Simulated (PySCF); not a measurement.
Match the calculated data to a structure.

All candidates are C3H8B (charge -1).

| technique | computed result |
| --- | --- |
| 13C NMR | chemical shifts (computed TMS as zero) by class: 170.8 (1 C), 96.7 (1 C), 36.4 (1 C) ppm [GIAO PBE0/pcSseg-1] |
| NMR, other nuclei | isotropic shieldings of nuclei other than C and H, by class: 134 (1 B) ppm [GIAO PBE0/pcSseg-1] |
| 1H NMR | chemical shifts (computed TMS as zero) by class: 6.45 (1 H), 4.15 (1 H), 3.84 (1 H), 1.23 (2 H), 0.82 (3 H) ppm [GIAO PBE0/pcSseg-1] |
| Couplings | largest of the computed one-bond spin–spin couplings (means over like bonds): 13C–1H +159.3, 13C–1H +159.1, 13C–1H +146.7, 13C–1H +122.5 (×2), 11B–1H +92.5 (×3), 13C–13C +75.4, 13C–13C +42.3, 13C–11B +37.1 Hz [B3LYP/pcJ-1, spin–dipole term left out for some pairs] |
| Rotational structure | rotational constants A, B, C: 20.457, 4.050, 3.933 GHz [PBE0-D3(BJ)/def2-SVP] |

Gas-phase values; electronic properties from PySCF, density fitting. Levels stand in brackets. Geometry: PBE0-D3(BJ)/def2-SVP, one conformer, isolated ion. The geometry's basis has no diffuse functions, a weakness for an anion. No diffuse functions stand in pcJ-1 and pcSseg-1, which bears on an anion's orbital energies. Each NMR value is the plain mean over a class of atoms that symmetry, rotation or inversion makes alike.

Task: Which candidate is it?
A. `[BH3-]C1CC1`
B. `C=C[BH2-]C`
C. `[BH3-]C(=C)C`
D. `[BH3-]CC=C`

Result: D. It is `[BH3-]CC=C`. Numbering: `[BH3-:1][CH2:2][CH:3]=[CH2:4]`. 3 carbons fall into 3 classes; from least to most shielded: alkene CH carbon [C3] (170.8 ppm), terminal =CH2 carbon [C4] (96.7 ppm), sp3 carbon bound to boron [C2] (36.4 ppm). Hydrogen classes from least to most shielded: 1 H on an alkene CH carbon, C3 (6.45 ppm), 1 H on a terminal =CH2 carbon, C4 (4.15 ppm), 1 H on a terminal =CH2 carbon, C4 (3.84 ppm), 2 H on an sp3 carbon bound to boron, C2 (1.23 ppm), 3 H on a four-coordinate boron, B1 (0.82 ppm). The other shieldings belong to: 134 ppm, four-coordinate boron [B1]. The couplings run between: +159.3 Hz, terminal =CH2 carbon [C4] and its hydrogen; +159.1 Hz, terminal =CH2 carbon [C4] and its hydrogen; +146.7 Hz, alkene CH carbon [C3] and its hydrogen; +122.5 Hz, sp3 carbon bound to boron [C2] and its hydrogen (with 1 like pair); +92.5 Hz, four-coordinate boron [B1] and its hydrogen (with 2 like pairs); +75.4 Hz, alkene CH carbon [C3] and terminal =CH2 carbon [C4]; +42.3 Hz, sp3 carbon bound to boron [C2] and alkene CH carbon [C3]; +37.1 Hz, sp3 carbon bound to boron [C2] and four-coordinate boron [B1]. The optimised geometry has point group C1 and is an asymmetric top.

The others, at the same levels:
- `[BH3-]C1CC1` fails: it has 2 carbon classes against 3; its computed 13C shifts are 7.8 (2 C), 5.5 (1 C) ppm, 1H shifts are 0.75 (3 H), -0.34 (2 H), -0.61 (2 H), -0.65 (1 H) ppm and rotational constant A is 15.171 GHz (against 20.457 GHz).
- `C=C[BH2-]C` fails: its computed 13C shifts are 186.7 (1 C), 108.8 (1 C), 7.2 (1 C) ppm, 1H shifts are 7.01 (1 H), 4.83 (1 H), 4.59 (1 H), 1.64 (2 H), -0.51 (3 H) ppm and smallest rotational constant is 3.565 GHz (against 3.933 GHz).
- `[BH3-]C(=C)C` fails: its computed 13C shifts are 186.0 (1 C), 106.7 (1 C), 34.0 (1 C) ppm, 1H shifts are 4.47 (1 H), 4.41 (1 H), 1.65 (3 H), 1.17 (3 H) ppm and rotational constant A is 9.021 GHz (against 20.457 GHz).

Each candidate is one conformer, not necessarily the lowest. Dipoles, sizes and rotational constants follow the conformer. The torsions of the flexible species, by atom-mapped SMILES:
- `[BH3-:1][CH2:2][CH:3]=[CH2:4]`: B1–C2–C3–C4 115°
- `[CH2:1]=[CH:2][BH2-:3][CH3:4]`: C1–C2–B3–C4 -125°

Wall times with 12 atoms in the input: PBE0/pcSseg-1 NMR shielding (4 runs), 5.8 to 6.4 s each; B3LYP/pcJ-1 indirect spin-spin coupling, 12 s; PBE0-D3(BJ)/def2-SVP geometry optimisation (3 runs), 9.8 to 14 s each. They ran on one thread (processor not recorded). This isn't a like-for-like benchmark.
